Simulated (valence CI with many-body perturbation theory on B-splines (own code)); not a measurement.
**Energy levels of Fl75+**

Computed by valence CI with perturbative core correlation (CI+MBPT): three valence electrons over a frozen Dirac-Fock core [Kr], a basis of 9 s, 9 p, 10 d, 8 f, 5 g, 3 h, 1 i functions for each j, with the one-electron correlation potential Σ1, the two-electron term Σ2, the three-electron term Σ3, Breit, model QED; selected CI, second order for the rest (own B-spline code, finite nucleus).

No measured spectrum was set against this ion. As an estimate, large intervals hold to a few tenths of a per cent, small ones and those within an open d or f shell to about a per cent. The list stops below the first excitations out of the core. Only levels of the ground parity were solved; by the run's estimate the other parity begins above the list, which can be wrong where configurations are misplaced. The start configuration was taken from a lighter ion of the sequence.

Levels 1 to 7 of 7, with energies above the lowest level, (4d3/2^3) J=3/2. "Leading %" is the weight of the configuration and term that name the level; weights of strongly mixed levels are sums over their largest components and can fall short. In the jj column 3d3/2^4 stands for four electrons in 3d with j = 3/2. Lifetimes count E1, E2, E3, M1 and M2 decay at the calculated energies, and are blank where another channel may lead or the interval is too uncertain; long ones can be off by a factor of two.

```tsv
No.	Configuration	Term	J	E (cm⁻¹)	Leading %	Lifetime	Second component	g	Leading jj
1	4d³	²D	3/2	0	44		37 % 4d³ ⁴F	0.766	4d3/2^3 (100 %)
2	4d³	⁴F	5/2	1359900	77	19.4 ns	20 % 4d³ ²D	1.059	4d3/2^2 4d5/2 (100 %)
3	4d³	⁴P	3/2	1390200	38	25.1 ns	35 % 4d³ ⁴F	1.140	4d3/2^2 4d5/2 (100 %)
4	4d³	²H	9/2	1417600	51		40 % 4d³ ²G	1.014	4d3/2^2 4d5/2 (100 %)
5	4d³	²G	7/2	1423100	51	8.54 μs	26 % 4d³ ²F	1.022	4d3/2^2 4d5/2 (100 %)
6	4d³	⁴P	1/2	1423300	55	68.0 ns	45 % 4d³ ²P	1.749	4d3/2^2 4d5/2 (100 %)
7	4d³	²D	5/2	1566800	55	353 ns	25 % 4d³ ²F	1.184	4d3/2^2 4d5/2 (100 %)
```

The ionisation energy to 4d² ³F2 of the next ion comes out as 5985.3 eV. All 7 levels together are meant to be complete up to 2082700 cm⁻¹.

Cost: the run behind this took 51 s on one thread of Arm Neoverse V1. The host was shared, so the time is rough.
